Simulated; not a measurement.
Question: Coherent X-ray form factor from a spherical all-electron density. All-electron calculation, scalar-relativistic Kohn-Sham, PBE, spin-polarised, spherical densities, finite nucleus; Fermi nuclear charge, rms radius of each element as measured or else 0.836 A^(1/3) + 0.57 fm. Program: a radial shooting solver on a logarithmic mesh with Libxc functionals.

sin(theta)/lambda (1/angstrom),f0 (electrons)
0.05,86.877
0.1,83.867
0.15,79.766
0.2,75.317
0.25,70.992
0.3,67.001
0.4,60.092
0.5,54.253
0.6,49.139
0.8,40.723
1,34.358
1.25,28.226
1.5,23.386
2,17.045

The species is in the configuration that NIST lists as its ground one. Which atom or ion scatters so?

Answer: The thorium ion Th2+, [Rn] 5f1 6d1. Extrapolating in s^2 from the first two rows gives f0(0) = 87.9, near the electron count 88; among species with that count, the fall with angle is slower the higher Z, and the table is that of Z = 90; from so few rows the species is fixed only to a neighbour or two.

Run time: the run behind this took 0.32 s of wall time on one thread (processor not recorded).
